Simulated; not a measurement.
Final energies of Li(OH) in kcal/mol relative to the state "singlet", each level at its own relaxed geometry (unnamed code in def2-TZVP; correlated levels with the program's default frozen cores; open shells unrestricted; singlets unrestricted at PBE, unrestricted at r2SCAN, unrestricted at B3LYP (VWN5), unrestricted at PBE0, unrestricted at CCSD(T)). Multiplicity 5 is not shown (unconverged, doubtful, dissociated or too high). A few starts can't show that the lowest structure is among them.

The multiplicity alone is fixed; the levels may sit in different spatial states of the open shells.

CCSD(T) started from a stationary point reached with PBE0/def2-TZVP, and so inherits that basin.

The structure taken as zero, at frozen-core CCSD(T)/def2-TZVP:

```xyz
3

Li    -0.8855    -0.7622    -0.7145
O      0.1353     0.1161     0.1088
H      0.7502     0.6462     0.6056
```
Charge 0, spin multiplicity 1.

| state | ends at CCSD(T) as | PBE | r2SCAN | B3LYP (VWN5) | PBE0 | CCSD(T) |
|---|---|---|---|---|---|---|
| singlet | bonds of the start (C∞v) | 0.0 | 0.0 | 0.0 | 0.0 | 0.0 |
| triplet | bonds of the start (Cs) | 94.3 | 91.9 | 93.5 | 90.2 | ? |

### Question
Estimate the withheld CCSD(T) energies.

### Answer

- triplet, CCSD(T): 92.1

Frozen core orbitals: 1, fewer than the noble-gas cores hold.
